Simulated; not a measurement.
One composition, many first guesses: Sr(OH)2. Multiplicity 1 throughout.

Method: PBE/def2-TZVP with def2 ECPs, restricted as run.

|  | start | first stationary point | final structure | point group | ΔE (kcal/mol) |
|---|---|---|---|---|---|
| A | bent 120 | minimum | same bonds, bent, 137° | C2v | 0.0 |
| B | bent 90 | minimum | same bonds, bent, 137° | C2v | 0.0 |
| C | linear | saddle of order 2 (D∞h; linear; against the end: sorted bond angles differing by up to 43°) | same bonds, bent, 137° | C2v | 0.0 |
| D | bent 150 | minimum | same bonds, bent, 137° | C2v | 0.0 |

A symmetric start tends to keep its symmetry and may stop on a saddle point; such points were followed down their imaginary modes. ΔE is the electronic energy of the final structure above the lowest one found. Bonds are judged by distance (1.2 times the sum of covalent radii, 1.32 for bridging hydrogen, 1.5 where pieces are held stiffly; atoms across a flat four-ring of two O, N, S or halogen bridges, and doubly bridged s-block atoms, are not joined). These are local relaxations, not a global search.
